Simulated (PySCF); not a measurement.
Finite-field polarisability of As²⁺ (arsenic, charge +2)

[Ar] 3d10 4s2 4p1, 2P determinant. Calculation: PySCF 2.14, in def2-QZVPPD (12s7p5d4f1g, 95 functions); no relativity, point nucleus. Frozen: [Ar] 3d10. Energy changes in a uniform field (μhartree):

```json
{"axis": "x", "F (au)": "0.0042", "HF": "-100.846", "MP2": "-98.661", "CCSD": "-97.771", "CCSD(T)": "-97.724"}
{"axis": "x", "F (au)": "0.0084", "HF": "-403.403", "MP2": "-394.669", "CCSD": "-391.104", "CCSD(T)": "-390.916"}
{"axis": "y", "F (au)": "0.0043", "HF": "-102.264", "MP2": "-100.429", "CCSD": "-99.790", "CCSD(T)": "-99.780"}
{"axis": "y", "F (au)": "0.0086", "HF": "-409.155", "MP2": "-401.821", "CCSD": "-399.263", "CCSD(T)": "-399.222"}
```

By symmetry the remaining axis equals x.

Problem. Derive α along x at CCSD(T) from the two fields.

Solution. With ΔE = −αF²/2 − γF⁴/24, α = −(16 ΔE(F) − ΔE(2F))/(6F²) = 11.08 bohr³.

Problem. And the mean polarisability at each level?

Solution. The components xx, yy, zz at CCSD(T) are 11.08, 10.79, 11.08, the third axis being equal by symmetry to one of the two computed. Means: HF 11.31, MP2 11.08, CCSD 10.99, CCSD(T) 10.98 bohr³.
